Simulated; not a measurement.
# One elementary step

Start structure (Si3N3H13, singlet), relaxed at PBE0-D4/def2-TZVP:

```
19
angstrom
Si -1.0534 1.8250 -0.6368
N 0.4271 1.7077 0.2488
N -1.0948 3.1078 -1.7676
H 0.5558 -0.3714 0.5477
N 0.6233 -1.3890 0.6073
Si 0.6801 -2.0372 2.1971
Si 0.4906 -2.2143 -0.8947
H -1.2529 0.6084 -1.4645
H -2.0793 1.8999 0.4392
H 0.4627 2.1064 1.1742
H 1.3012 1.8594 -0.2335
H -1.4582 2.9595 -2.6937
H -1.1196 4.0783 -1.5034
H 1.7067 -1.3324 3.0153
H -0.6115 -1.9191 2.9343
H 1.0260 -3.4790 2.0983
H 1.0832 -3.5696 -0.7462
H -0.9116 -2.3826 -1.3747
H 1.2245 -1.4580 -1.9470
```

The step: SiN₂H₆ ([NH2][SiH2][NH2]) + Si₂NH₇ ([SiH3][NH][SiH3]) → Si₃N₂H₁₀ ([NH2][SiH2][N]([SiH3])[SiH3]) + NH₃; bonds formed: Si1–N5, N2–H4; bonds broken: Si1–N2, H4–N5. Computed with an electronic-structure code (basis: def2-TZVPP and def2-QZVPP); correlated methods freeze the cores. Extrapolation: Hartree–Fock as exp(−7.88 √X), correlation as X^−2.97. Energies below are by CCSD(T) at an estimated basis limit (MP2 extrapolated from triple and quadruple zeta, plus CCSD(T) − MP2 in triple zeta).

**Question.** What are the electronic barrier and the energy of the step, from the start structure to the end structure? (Judge from chemistry; the value comes from the calculation.)

**Answer.** The calculation gives: Barrier 137.7 kJ/mol; step energy -23.6 kJ/mol (downhill); reverse barrier, their difference, 161.3 kJ/mol. Barrier and step energy count from the start structure, the reverse barrier from the end structure.

The saddle point: One imaginary mode of 1008i cm⁻¹.
| pair | start (Å) | saddle (Å) | end (Å) |
| --- | --- | --- | --- |
| Si1–N5 | 3.83 | 2.01 | 1.74 |
| N2–H4 | 2.10 | 1.40 | 1.01 |
| Si1–N2 | 1.73 | 1.93 | 3.79 |
| H4–N5 | 1.02 | 1.19 | 3.45 |

Zero-point energy (harmonic, PBE0-D4): ZPE is 358.9 kJ/mol at the start and 354.9 kJ/mol at the saddle, so the barrier goes from 137.7 to 133.7 kJ/mol.

No T1 diagnostic of these runs exceeds 0.012.

Labels in which every atom is bracketed show which atoms are joined, not bond orders.

For scale, one of the runs: CCSD(T)/def2-TZVPP, 401 basis functions, launched by `dft run in.yaml --threads 4 --pin off --events-out ev --progress --plain --max-ram 66560MiB --backend cuda --devices 0, --max-vram 37GiB`. Hardware: 4 CPU threads of an AMD EPYC 7R13 and a share of one NVIDIA H100, shared host. Wall time 24 s; peak host memory 0.87 GiB.
